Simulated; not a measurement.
Values are calculated unless marked as measured or tabulated.
Neutral polonium, 84 electrons, occupied as [Xe] 4f14 5d10 6s1.5 6p4.5 (fractional occupations, a model configuration).

Code: a radial shooting solver on a logarithmic mesh with Libxc functionals. Model: scalar-relativistic Kohn-Sham, SCAN, spin-polarised, spherical densities, finite nucleus; open shells are filled with parallel spins first (spin-orbit coupling, left out, can overturn this in heavy ions); meta-GGA in the generalised Kohn-Sham scheme; Fermi nuclear charge, rms radius 5.5628 fm.

Energy parts (hartree):
| part | energy |
|---|---|
| total | -22188.6643 |
| kinetic | 25240.0829 |
| electron-nucleus | -55511.8135 |
| Hartree | 8487.3818 |
| exchange-correlation | -404.3155 |

Orbitals (lengths in bohr, moments of r in powers of bohr; <r^-3> diverges for s and p1/2):
1s up: occ. 1; eigenvalue (hartree) -3429.449; <r> 0.01554
1s down: occ. 1; eigenvalue (hartree) -3429.447; <r> 0.01554
2s up: occ. 1; eigenvalue (hartree) -620.1500; <r> 0.06536
2s down: occ. 1; eigenvalue (hartree) -620.1490; <r> 0.06536
2p up: occ. 3; eigenvalue (hartree) -529.0012; <r> 0.05967; <r^-3> 32590
2p down: occ. 3; eigenvalue (hartree) -528.9997; <r> 0.05967; <r^-3> 32590
3s up: occ. 1; eigenvalue (hartree) -151.0488; <r> 0.1686
3s down: occ. 1; eigenvalue (hartree) -151.0479; <r> 0.1686
3p up: occ. 3; eigenvalue (hartree) -124.9643; <r> 0.1710; <r^-3> 7637
3p down: occ. 3; eigenvalue (hartree) -124.9631; <r> 0.1710; <r^-3> 7637
3d up: occ. 5; eigenvalue (hartree) -99.07271; <r> 0.1552; <r^-3> 910.0
3d down: occ. 5; eigenvalue (hartree) -99.07132; <r> 0.1552; <r^-3> 910.0
4s up: occ. 1; eigenvalue (hartree) -35.41298; <r> 0.3699
4s down: occ. 1; eigenvalue (hartree) -35.41177; <r> 0.3699
4p up: occ. 3; eigenvalue (hartree) -26.83085; <r> 0.3950; <r^-3> 1902
4p down: occ. 3; eigenvalue (hartree) -26.82973; <r> 0.3950; <r^-3> 1902
4d up: occ. 5; eigenvalue (hartree) -17.09771; <r> 0.4142; <r^-3> 202.4
4d down: occ. 5; eigenvalue (hartree) -17.09591; <r> 0.4142; <r^-3> 202.4
4f up: occ. 7; eigenvalue (hartree) -6.45630; <r> 0.4291; <r^-3> 42.08
5s down: occ. 1; eigenvalue (hartree) -6.45473; <r> 0.8117
4f down: occ. 7; eigenvalue (hartree) -6.45333; <r> 0.4290; <r^-3> 42.09
5s up: occ. 1; eigenvalue (hartree) -6.45284; <r> 0.8108
5p down: occ. 3; eigenvalue (hartree) -4.01852; <r> 0.9208; <r^-3> 371.0
5p up: occ. 3; eigenvalue (hartree) -4.01498; <r> 0.9207; <r^-3> 371.7
5d up: occ. 5; eigenvalue (hartree) -1.27504; <r> 1.176; <r^-3> 27.51
5d down: occ. 5; eigenvalue (hartree) -1.26806; <r> 1.169; <r^-3> 27.79
6s up: occ. 1; eigenvalue (hartree) -0.68199; <r> 2.070
6s down: occ. 0.5; eigenvalue (hartree) -0.63104; <r> 2.044
6p up: occ. 3; eigenvalue (hartree) -0.25074; <r> 2.722; <r^-3> 34.63
6p down: occ. 1.5; eigenvalue (hartree) -0.19803; <r> 2.816; <r^-3> 33.18

The highest occupied level is 6p down at -5.389 eV. Summed over all electrons, <r^2> = 76.48 bohr^2, which gives a Langevin (diamagnetic) susceptibility term of -60.6 x 10^-6 cm^3/mol.

Timing: the run behind this took 0.5 s of wall time on one thread (processor not recorded).
